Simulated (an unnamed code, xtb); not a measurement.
Stretching the C2–H3 bond in CH4BeSe (SMILES [CH3][Be][SeH]) (multiplicity 1 held, fragments rigid). Energies count from the point at 1.094 Å.
Geometry at that point (charge 0, multiplicity 1):
```xyz
7

Be     0.8409    -0.7609    -0.2140
C      2.0634    -1.8575    -0.5382
H      1.6877    -2.8828    -0.6105
H      2.8397    -1.8492     0.2329
H      2.5574    -1.6324    -1.4895
Se    -0.6419     0.6072     0.1344
H     -1.0024    -0.0909     1.3817
```

```tsv
level	energy at R = 3.502 Å (kcal/mol)	cost
GFN2-xTB	123.10	-
R-HF/cc-pVDZ	180.44	-
U-HF/cc-pVDZ	85.71	-
R-MP2/cc-pVDZ	146.50	-
U-MP2/cc-pVDZ	107.70	-
R-SCS-MP2/cc-pVDZ	138.97	-
U-SCS-MP2/cc-pVDZ	108.45	-
R-CCSD/cc-pVDZ	119.35	-
U-CCSD/cc-pVDZ	107.35	-
R-CCSD(T)/cc-pVDZ	96.44	-
U-CCSD(T)/cc-pVDZ	108.01	-
CASSCF(2,2)/cc-pVDZ	96.79	-
SC-NEVPT2 on CASSCF(2,2)/cc-pVDZ	106.30	×2
FIC-NEVPT4(SD) on CASSCF(2,2)/cc-pVDZ	106.93	×1
FIC-MRCISD on CASSCF(2,2)/cc-pVDZ	105.86	-
FIC-MRCISD+Q on CASSCF(2,2)/cc-pVDZ	107.09	×1
```

The rows run from 85.71 (U-HF/cc-pVDZ) to 180.44 kcal/mol (R-HF/cc-pVDZ). In cc-pVDZ the value moves U-HF 85.71, U-MP2 107.70, U-CCSD 107.35, U-CCSD(T) 108.01, a shift of 22.29 from U-HF to U-CCSD(T). At this length restricted coupled cluster breaks down: R-CCSD ends too high (119.35) and R-CCSD(T) too low (96.44) beside the NEVPT and MRCI rows (105.86 to 107.09), which is a failure of the method on a closed-shell reference and not the bond's true energy.

Restricted levels (R-, RO-) in cc, def2 and unpolarised 6-31G sets keep to the state of the molecule at rest. U- levels take the lowest unrestricted solution at each point, which mixes spins at long bonds. Active spaces are followed from a long bond inwards. Levels need not reach the same state.

Correlated levels freeze the cores. Filled d and f shells under p-block atoms count as core.

Doubts at one or more of the structures used: a restricted determinant that unrestricted orbitals would lower (R-HF/cc-pVDZ, R-MP2/cc-pVDZ, R-SCS-MP2/cc-pVDZ, R-CCSD/cc-pVDZ, R-CCSD(T)/cc-pVDZ); a spin-contaminated determinant (U-HF/cc-pVDZ, U-MP2/cc-pVDZ, U-SCS-MP2/cc-pVDZ, U-CCSD/cc-pVDZ, U-CCSD(T)/cc-pVDZ); other coupled-cluster roots lie near (R-CCSD/cc-pVDZ, R-CCSD(T)/cc-pVDZ); T1 above 0.05 (R-CCSD/cc-pVDZ, R-CCSD(T)/cc-pVDZ).

Programs: unnamed code; xtb for the GFN methods. Each number belongs to the level named beside it. The GFN methods have no spin term and hold the electronic entropy of 300 K.

Costs are rough ratios of core time to FIC-NEVPT4(SD) on CASSCF(2,2)/cc-pVDZ (about 3 s over the structures, on one shared machine); a dash marks a level with no comparable run of its own.
